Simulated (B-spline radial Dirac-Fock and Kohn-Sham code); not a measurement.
**Elastic and transport cross sections of curium for electrons**

The computed values come from a radial finite-basis atomic code: relativistic (Dirac) partial waves in the static field of the Dirac-Fock atom with Furness-McCarthy exchange, without polarisation or absorption potentials. Below a few hundred eV the neglected polarisation potential matters, most of all at small angles. σ_tr1 and σ_tr2 weight the cross section with 1 − P₁ and 1 − P₂ of cos θ; "backward" is the share scattered beyond 90°.

```
energy (eV)  σ (a₀²)  σ_tr1 (a₀²)  σ_tr2 (a₀²)  σ/σ_tr1  backward (%)
        200     20.1         7.66         9.35     2.62            15
        203     20.0         7.51         9.23     2.66            14
        214        ?            ?            ?        ?             ?
        219     19.6         6.81         8.68     2.88            12
        242     19.4         6.08         8.11     3.19            10
        300     19.2         5.10         7.31     3.77           8.3
        303     19.2         5.07         7.28     3.80           8.3
        413     18.8         4.41         6.36     4.27           9.1
        415     18.8         4.40         6.35     4.28           9.1
        423     18.8         4.37         6.28     4.30           9.2
        500     18.2         4.11         5.67     4.42           9.9
        694     16.4         3.55         4.34     4.62           9.9
```

Question: Fill in the row for 214 eV.

Answer: σ = 19.7 a₀², σ_tr1 = 7.01 a₀², σ_tr2 = 8.84 a₀², σ/σ_tr1 = 2.81, backward 13 %. The ratio σ/σ_tr1 is roughly the number of elastic collisions that randomise the direction.
